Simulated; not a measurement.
Values are calculated unless marked as measured or tabulated.
U5+, configuration [Rn] 5f1.

Level of theory: Dirac Kohn-Sham, PBE, spin-unpolarised, spherical densities, finite nucleus; open shells fill j = l - 1/2 first; Fermi nuclear charge, rms radius 5.8571 fm (a radial shooting solver on a logarithmic mesh with Libxc functionals).

Energy parts (eV):
part                       energy
total                  -763567.91
kinetic                 933694.96
electron-nucleus      -1964297.21
Hartree                 279999.46
exchange-correlation    -12965.12

Orbitals (lengths in bohr, moments of r in powers of bohr; r(max) is where P^2 peaks):
orbital,occ.,eigenvalue (eV),<1/r>,<r^2>,r(max)
1s1/2,2,-115701.2,122.4,0.0002622,0.008131
2s1/2,2,-21656.35,30.96,0.003861,0.04858
2p1/2,2,-20907.05,30.95,0.002657,0.03464
2p3/2,4,-17080.51,22.79,0.003822,0.04357
3s1/2,2,-5509.496,11.27,0.02497,0.1371
3p1/2,2,-5163.708,11.19,0.02241,0.1268
3p3/2,4,-4282.122,9.030,0.02853,0.1446
3d3/2,4,-3726.049,8.933,0.02141,0.1112
3d5/2,6,-3547.128,8.498,0.02304,0.1159
4s1/2,2,-1445.767,4.832,0.1158,0.3051
4p1/2,2,-1288.985,4.725,0.1155,0.3009
4p3/2,4,-1059.107,3.983,0.1430,0.3353
4d3/2,4,-807.1512,3.803,0.1425,0.3231
4d5/2,6,-764.8507,3.650,0.1512,0.3330
4f5/2,6,-433.8934,3.383,0.1451,0.2834
4f7/2,8,-422.8694,3.326,0.1495,0.2877
5s1/2,2,-364.4311,2.145,0.4976,0.6343
5p1/2,2,-303.3470,2.035,0.5400,0.6524
5p3/2,4,-248.7154,1.763,0.6672,0.7237
5d3/2,4,-158.4861,1.546,0.8399,0.7815
5d5/2,6,-150.2703,1.491,0.8929,0.8046
5f5/2,1,-55.4363,1.035,1.846,1.014
5f7/2,0,-54.3634,1.017,1.909,1.031
6s1/2,2,-98.4215,0.9403,2.248,1.330
6p1/2,2,-79.4973,0.8517,2.689,1.436
6p3/2,4,-68.8262,0.7497,3.326,1.600

The highest occupied level is 5f5/2 at -55.436 eV. For comparison, the ionisation energy in NIST's Atomic Spectra Database is 62 eV (semi-empirical). In exact Kohn-Sham theory the highest level is minus the ionisation energy, but local and semilocal functionals leave it too shallow, through self-interaction and a potential that decays too fast; potentials with the right tail come closer.

Beside tabulated values, note that spin-unpolarised runs miss the spin-polarisation part of the exchange energy of open shells.

The calculation behind this needed 0.2 s of wall time on one thread (processor not recorded).
